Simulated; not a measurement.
**Nudged elastic band run: GeH$_{8}$Si**

input.yaml

```yaml
crystal:
  periodic: [false, false, false]
  atoms:
    - { symbol: Ge, position_ang: [0.821077, -0.031401, -0.276964] }
    - { symbol: H, position_ang: [1.408847, 0.017715, 1.139539] }
    - { symbol: H, position_ang: [1.941621, 0.192141, -1.302646] }
    - { symbol: H, position_ang: [-0.239, 1.069775, -0.431567] }
    - { symbol: H, position_ang: [0.168626, -1.399614, -0.514597] }
    - { symbol: Si, position_ang: [-3.273198, 0.030622, 1.491128] }
    - { symbol: H, position_ang: [-3.369079, -0.841758, 0.290563] }
    - { symbol: H, position_ang: [-4.292373, -0.388022, 2.490939] }
    - { symbol: H, position_ang: [-3.514083, 1.445088, 1.099128] }
    - { symbol: H, position_ang: [-1.91564, -0.094547, 2.087275] }
basis:
  gaussian: { orbitals: def2-SVP }
hamiltonian:
  xc: cam_b3lyp
neb:
  order_check: false
  images: 5
  f_tol: 0.5
  max_iterations: 60
  final_atoms:
    - { symbol: Ge, position_ang: [-0.52156833, -0.25172054, -0.66137555] }
    - { symbol: H, position_ang: [0.2272428, 0.6860132, 2.92576169] }
    - { symbol: H, position_ang: [0.71021885, -0.12031448, 0.24802455] }
    - { symbol: H, position_ang: [-0.4585929, 0.86256862, -1.71758368] }
    - { symbol: H, position_ang: [-0.44051777, -1.60621673, -1.38298764] }
    - { symbol: Si, position_ang: [-2.5275682, -0.09912062, 0.61273528] }
    - { symbol: H, position_ang: [-3.70466354, -0.31311167, -0.27488916] }
    - { symbol: H, position_ang: [-2.53747793, -1.13688828, 1.68103311] }
    - { symbol: H, position_ang: [-2.64051256, 1.24508165, 1.24333446] }
    - { symbol: H, position_ang: [-0.36976242, 0.73370785, 3.39874493] }
  initial_path:
    images:
      - { positions_ang: [[0.821077, -0.031401, -0.276964], [1.408847, 0.017715, 1.139539], [1.941621, 0.192141, -1.302646], [-0.239, 1.069775, -0.431567], [0.168626, -1.399614, -0.514597], [-3.273198, 0.030622, 1.491128], [-3.369079, -0.841758, 0.290563], [-4.292373, -0.388022, 2.490939], [-3.514083, 1.445088, 1.099128], [-1.91564, -0.094547, 2.087275]] }
      - { positions_ang: [[0.54377081, -0.01833735, -0.19176605], [0.94671331, 0.01241247, 1.38580227], [1.77490534, 0.13356765, -1.05612166], [-0.41125223, 1.13674851, -0.461252], [-0.13550712, -1.35269695, -0.5193307], [-3.00640363, 0.01819032, 1.27570356], [-3.3363336, -0.86718351, 0.20368774], [-3.69409818, -0.40874556, 2.40582995], [-3.35250472, 1.41009386, 0.98416242], [-1.59249198, -0.06405043, 2.04608246]] }
      - { positions_ang: [[0.26646462, -0.0052737, -0.1065681], [0.48457963, 0.00710994, 1.63206555], [1.60818967, 0.0749943, -0.80959733], [-0.58350447, 1.20372203, -0.490937], [-0.43964023, -1.30577991, -0.52406439], [-2.73960925, 0.00575863, 1.06027913], [-3.3035882, -0.89260903, 0.11681247], [-3.09582337, -0.42946911, 2.32072091], [-3.19092643, 1.37509971, 0.86919685], [-1.26934397, -0.03355387, 2.00488992]] }
      - { positions_ang: [[-0.01084157, 0.00778996, -0.02137015], [0.02244594, 0.0018074, 1.87832882], [1.44147401, 0.01642095, -0.56307299], [-0.7557567, 1.27069554, -0.520622], [-0.74377335, -1.25886286, -0.52879809], [-2.47281488, -0.00667305, 0.84485469], [-3.2708428, -0.91803454, 0.02993721], [-2.49754855, -0.45019267, 2.23561186], [-3.02934815, 1.34010557, 0.75423127], [-0.94619595, -0.0030573, 1.96369738]] }
      - { positions_ang: [[-0.18108382, -0.07871354, -0.23470528], [0.09071156, 0.229876, 2.22747311], [1.19772229, -0.02915752, -0.29270714], [-0.6567021, 1.13465323, -0.91960923], [-0.64268816, -1.37464749, -0.81352794], [-2.49106599, -0.03748891, 0.76748155], [-3.41544972, -0.71639358, -0.07167158], [-2.51085834, -0.67909121, 2.05075228], [-2.89973628, 1.30843093, 0.91726567], [-0.75405144, 0.24253108, 2.44204657]] }
      - { positions_ang: [[-0.35132608, -0.16521704, -0.44804042], [0.15897718, 0.4579446, 2.5766174], [0.95397057, -0.074736, -0.02234129], [-0.5576475, 0.99861093, -1.31859645], [-0.54160296, -1.49043211, -1.09825779], [-2.5093171, -0.06830476, 0.69010842], [-3.56005663, -0.51475263, -0.17328037], [-2.52416814, -0.90798974, 1.86589269], [-2.77012442, 1.27675629, 1.08030006], [-0.56190693, 0.48811947, 2.92039575]] }
      - { positions_ang: [[-0.52156833, -0.25172054, -0.66137555], [0.2272428, 0.6860132, 2.92576169], [0.71021885, -0.12031448, 0.24802455], [-0.4585929, 0.86256862, -1.71758368], [-0.44051777, -1.60621673, -1.38298764], [-2.5275682, -0.09912062, 0.61273528], [-3.70466354, -0.31311167, -0.27488916], [-2.53747793, -1.13688828, 1.68103311], [-2.64051256, 1.24508165, 1.24333446], [-0.36976242, 0.73370785, 3.39874493]] }
```

Launched with:

```bash
$ dft run input.yaml --threads 4 --pin off --max-ram 5120MiB --backend cpu --events-out ev --progress --plain --runs-dir out
```

Output, in part (warnings, iteration lines, the closing report on the highest movable image, with atoms numbered from 0):

```
NEB end point (image 0): max|allowed force component| = 2.901e-2 eV/Å (the criterion of neb.relax_end_points is 1.000e-1)
NEB end point (image 6): max|allowed force component| = 1.199e-2 eV/Å (the criterion of neb.relax_end_points is 1.000e-1)
NEB iter   1: max|band force component| = 4.918e0 eV/Å  barrier→ = 5.9640 eV  barrier← = 5.7336 eV  Δτ_max = 0.2000 Å  (177 SCF iters)
NEB iter   2: max|band force component| = 1.679e0 eV/Å  barrier→ = 4.8270 eV  barrier← = 4.5967 eV  Δτ_max = 0.2000 Å  (138 SCF iters)
NEB iter   3: max|band force component| = 1.577e0 eV/Å  barrier→ = 4.0888 eV  barrier← = 3.8585 eV  Δτ_max = 0.2000 Å  (123 SCF iters)
NEB iter   4: max|band force component| = 9.849e-1 eV/Å  barrier→ = 3.6392 eV  barrier← = 3.4089 eV  Δτ_max = 0.1936 Å  (119 SCF iters)
NEB iter   5: max|band force component| = 1.180e0 eV/Å  barrier→ = 3.2740 eV  barrier← = 3.0437 eV  Δτ_max = 0.0978 Å  (116 SCF iters)
NEB iter   6: max|band force component| = 8.858e-1 eV/Å  barrier→ = 2.8823 eV  barrier← = 2.6520 eV  Δτ_max = 0.0978 Å  (111 SCF iters)
NEB iter   7: max|band force component| = 6.148e-1 eV/Å  barrier→ = 2.6847 eV  barrier← = 2.4544 eV  Δτ_max = 0.0982 Å  (112 SCF iters)
NEB iter   8: max|band force component| = 1.382e0 eV/Å  barrier→ = 2.3877 eV  barrier← = 2.1574 eV  CI = image 3  Δτ_max = 0.1952 Å  (112 SCF iters)
NEB iter   9: max|band force component| = 1.752e0 eV/Å  barrier→ = 2.4292 eV  barrier← = 2.1989 eV  CI = image 3  Δτ_max = 0.2000 Å  (112 SCF iters)
NEB iter  10: max|band force component| = 1.823e0 eV/Å  barrier→ = 2.3314 eV  barrier← = 2.1011 eV  CI = image 3  Δτ_max = 0.2000 Å  (112 SCF iters)
NEB iter  11: max|band force component| = 2.112e0 eV/Å  barrier→ = 2.5567 eV  barrier← = 2.3264 eV  CI = image 3  Δτ_max = 0.2000 Å  (115 SCF iters)
NEB iter  12: max|band force component| = 2.503e0 eV/Å  barrier→ = 3.2936 eV  barrier← = 3.0633 eV  CI = image 3  Δτ_max = 0.2000 Å  (117 SCF iters)
NEB iter  13: max|band force component| = 2.483e0 eV/Å  barrier→ = 3.5283 eV  barrier← = 3.2980 eV  CI = image 3  Δτ_max = 0.1998 Å  (117 SCF iters)
NEB iter  14: max|band force component| = 2.141e0 eV/Å  barrier→ = 3.9873 eV  barrier← = 3.7570 eV  CI = image 3  Δτ_max = 0.2000 Å  (118 SCF iters)
NEB iter  15: max|band force component| = 1.216e0 eV/Å  barrier→ = 4.0045 eV  barrier← = 3.7742 eV  CI = image 3  Δτ_max = 0.1971 Å  (117 SCF iters)
NEB iter  16: max|band force component| = 9.088e-1 eV/Å  barrier→ = 4.0229 eV  barrier← = 3.7926 eV  CI = image 3  Δτ_max = 0.0998 Å  (117 SCF iters)
NEB iter  17: max|band force component| = 3.813e-1 eV/Å  barrier→ = 3.9655 eV  barrier← = 3.7351 eV  CI = image 3  Δτ_max = 0.0000 Å  (222 SCF iters)
Total energy: -64514.87250288 eV, -2370.8778347295 hartree
Atom 0 at    -0.038537     0.024588    -0.088265 Å, force     0.192439     0.203054    -0.229905 eV/Å
Atom 1 at     0.226342    -0.565114     1.627345 Å, force     0.206906    -0.027510    -0.173580 eV/Å
Atom 2 at     1.393214     0.593203     0.007781 Å, force     0.171470     0.018618    -0.054914 eV/Å
Atom 3 at    -0.760313     1.082340    -0.993974 Å, force     0.029698    -0.042566     0.040628 eV/Å
Atom 4 at    -0.191953    -1.358779    -0.712164 Å, force     0.017600    -0.070679     0.142655 eV/Å
Atom 5 at    -2.650770     0.105595     1.096884 Å, force     0.097363    -0.095744     0.524592 eV/Å
Atom 6 at    -3.385325    -0.941690     0.331337 Å, force    -0.018201     0.014672    -0.075851 eV/Å
Atom 7 at    -2.805795    -0.211162     2.560571 Å, force    -0.170733     0.026949    -0.086360 eV/Å
Atom 8 at    -3.255816     1.445773     0.829476 Å, force     0.093600    -0.039532    -0.053159 eV/Å
Atom 9 at    -0.794250    -0.174755     1.413807 Å, force    -0.620142     0.012738    -0.034106 eV/Å
Dipole moment:     0.165282    -0.008001    -0.153453 e Å
```

The forces met the threshold. The threshold of 0.5 eV/Å is loose, so the images may lie well off the minimum-energy path. Neighbouring images differ by up to 3.7 eV, so the band resolves the path poorly. The order of the stationary point at the top wasn't checked. The orbitals stay closed-shell, which can raise the energy where a bond breaks towards radicals; this wasn't checked here.

Final band (atoms are numbered from 1 in the order of the input):

```csv
image,path coordinate (Å),energy (eV),Ge1–H2 (Å),Si6–H10 (Å),Ge1–Si6 (Å)
0,0.00,0.00,1.53,1.49,4.46
1,1.25,0.02,1.53,1.49,4.19
2,2.50,0.51,1.54,1.47,3.55
3,3.75,3.97,1.83,1.90,2.87
4,5.97,0.30,3.01,3.04,2.39
5,8.18,0.24,4.10,3.92,2.38
6,10.39,0.23,3.78,3.62,2.38
```

The run took 110 s on 4 threads of AMD EPYC 7R43 64-Core Processor (Zen 3), on a shared host, peak memory 0.25 GiB.
